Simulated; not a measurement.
Rf I, configuration [Rn] 5f11.5 6d2 7s0.5 7p4 (fractional occupations, a model configuration).

Calculated with a radial shooting solver on a logarithmic mesh with Libxc functionals: scalar-relativistic Kohn-Sham, PBE, spin-polarised, spherical densities, point nucleus; open shells are filled with parallel spins first (spin-orbit coupling, left out, can overturn this in heavy ions).

Energy parts (hartree):
| part | energy |
|---|---|
| total | -38522.1349 |
| kinetic | 48609.5753 |
| electron-nucleus | -100477.2303 |
| Hartree | 13937.5619 |
| exchange-correlation | -592.0418 |

Orbitals (lengths in bohr, moments of r in powers of bohr):
1s up: occ. 1; eigenvalue (hartree) -5819.022; <r^4> 9.732e-08
1s down: occ. 1; eigenvalue (hartree) -5819.021; <r^4> 9.732e-08
2s up: occ. 1; eigenvalue (hartree) -1144.297; <r^4> 0.00001247
2s down: occ. 1; eigenvalue (hartree) -1144.294; <r^4> 0.00001247
2p up: occ. 3; eigenvalue (hartree) -898.0103; <r^4> 0.00001338
2p down: occ. 3; eigenvalue (hartree) -898.0071; <r^4> 0.00001338
3s up: occ. 1; eigenvalue (hartree) -300.5726; <r^4> 0.0004405
3s down: occ. 1; eigenvalue (hartree) -300.5538; <r^4> 0.0004404
3p up: occ. 3; eigenvalue (hartree) -234.1410; <r^4> 0.0005950
3p down: occ. 3; eigenvalue (hartree) -234.1206; <r^4> 0.0005950
3d up: occ. 5; eigenvalue (hartree) -188.0631; <r^4> 0.0004699
3d down: occ. 5; eigenvalue (hartree) -188.0458; <r^4> 0.0004699
4s up: occ. 1; eigenvalue (hartree) -82.68224; <r^4> 0.008407
4s down: occ. 1; eigenvalue (hartree) -82.66862; <r^4> 0.008407
4p up: occ. 3; eigenvalue (hartree) -61.14721; <r^4> 0.01275
4p down: occ. 3; eigenvalue (hartree) -61.13589; <r^4> 0.01274
4d up: occ. 5; eigenvalue (hartree) -43.58455; <r^4> 0.01556
4d down: occ. 5; eigenvalue (hartree) -43.57158; <r^4> 0.01555
4f up: occ. 7; eigenvalue (hartree) -26.29858; <r^4> 0.01511
4f down: occ. 7; eigenvalue (hartree) -26.27925; <r^4> 0.01509
5s up: occ. 1; eigenvalue (hartree) -20.38752; <r^4> 0.1307
5s down: occ. 1; eigenvalue (hartree) -20.33208; <r^4> 0.1303
5p up: occ. 3; eigenvalue (hartree) -13.39736; <r^4> 0.2279
5p down: occ. 3; eigenvalue (hartree) -13.33014; <r^4> 0.2273
5d up: occ. 5; eigenvalue (hartree) -7.23212; <r^4> 0.4148
5d down: occ. 5; eigenvalue (hartree) -7.15826; <r^4> 0.4138
6s up: occ. 1; eigenvalue (hartree) -3.64890; <r^4> 2.643
6s down: occ. 1; eigenvalue (hartree) -3.57240; <r^4> 2.636
6p up: occ. 3; eigenvalue (hartree) -1.88673; <r^4> 6.537
6p down: occ. 3; eigenvalue (hartree) -1.80847; <r^4> 6.506
5f up: occ. 7; eigenvalue (hartree) -1.54618; <r^4> 1.536
5f down: occ. 4.5; eigenvalue (hartree) -1.46767; <r^4> 1.530
7s up: occ. 0.5; eigenvalue (hartree) -0.47981; <r^4> 96.50
6d up: occ. 2; eigenvalue (hartree) -0.47884; <r^4> 34.85
7s down: occ. 0; eigenvalue (hartree) -0.40265; <r^4> 106.8
6d down: occ. 0; eigenvalue (hartree) -0.39791; <r^4> 36.82
7p up: occ. 3; eigenvalue (hartree) -0.17821; <r^4> 383.5
7p down: occ. 1; eigenvalue (hartree) -0.12177; <r^4> 554.7

The highest occupied level is 7p down at -3.313 eV. The configuration is held as typed, so some empty levels lie below it. The density falls to 0.001 e/bohr^3 at r = 5.56 bohr.

The run behind this needed 0.36 s (wall time) on one thread (processor not recorded).
